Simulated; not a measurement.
Reactions of C2H6AlNSe (`[NH2][AlH][CH2]C=[Se]`).

Gas-phase electronic energies from the program, PBE0-D4/def2-TZVP geometries. CCSD(T)/CBS adds triple-zeta CCSD(T) − MP2 to the extrapolated MP2 energy (def2 sets, frozen cores). This one scheme is used for every species, atoms too. DFT in def2-TZVPP. Open shells (•) are unrestricted, without spin–orbit coupling. Spin–orbit coupling would lower the free atoms: a little for Al, C; clearly for Se. Bonds to Br, Se are less sure, by a few kJ/mol each and by 10 to 20 or more in all where they break to atoms, as the def2 sets lack core-valence functions. Scalar relativity is left out up to krypton. One conformer a species, not always the lowest.

```
                                                         reaction  PBE0-D4 (kJ/mol)  r2SCAN-D4 (kJ/mol)  PBE-D4 (kJ/mol)  ωB97X-V (kJ/mol)
`[NH2][AlH][CH2]C=[Se]` + CH₃NH₂ → `CN[CH2][AlH][NH2]` + `C=[Se]`                98                 104               98                87
      `[NH2][AlH][CH2]C=[Se]` + HCl → `ClCC=[Se]` + `[NH2][AlH2]`                99                 104               98                89
     `[NH2][AlH][CH2]C=[Se]` + HBr → `[NH2][AlH][Br]` + `CC=[Se]`              -140                -140             -131              -147
                     `[NH2][AlH][CH2]C=[Se]` → `C/N=C\[Se][AlH2]`                60                  67               57                58
 `[NH2][AlH][CH2]C=[Se]` + CH₃NH₂ → `C[NH][AlH][NH2]` + `CC=[Se]`               -53                 -55              -50               -63
   `[NH2][AlH][CH2]C=[Se]` + H₂Se → `[NH2][AlH][SeH]` + `CC=[Se]`               -95                 -93              -89               -99
           `[NH2][AlH][CH2]C=[Se]` → Al• + 2 C• + 6 H• + N• + Se•              3856                3865             3939              3854
         `[NH2][AlH][CH2]C=[Se]` + H₂ → `[NH2][AlH2]` + `CC=[Se]`                 8                  15               14                -1
               `[NH2][AlH][CH2]C=[Se]` → `[CH3][AlH][C](=N)[SeH]`               113                 115              106               109
  `[NH2][AlH][CH2]C=[Se]` + `C=N` → `C=[N][AlH][NH2]` + `CC=[Se]`               -37                 -41              -34               -46
```

(1) Give the CCSD(T)/CBS values in the same order. (Estimate.)

Largest T1 diagnostic: 0.018, for Al•.

Answers

(1) Computed: 88, 91, -149, 70, -65, -103, 3858, 3, 120, -45 kJ/mol.

Wall-clock times of runs on species here (2 to 14 atoms): PBE-D4/def2-TZVPP single point (18 runs), 0.1 to 6 s each; PBE0-D4/def2-TZVPP single point (18 runs), 0.05 to 8 s each; r2SCAN-D4/def2-TZVPP single point (18 runs), 0.2 to 12 s each; PBE0-D4/def2-TZVP relaxation (18 runs), 0.15 to 97 s each; CCSD(T)/def2-TZVPP single point (18 runs), 0.1 s to 8.7 min each; PBE0-D4/def2-TZVP vibrational analysis (15 runs), 0.15 s to 6.6 min each. They ran on 2 to 4 threads of various AMD EPYC and Arm Neoverse processors (where recorded). Some hosts were shared, and the program was a development build.
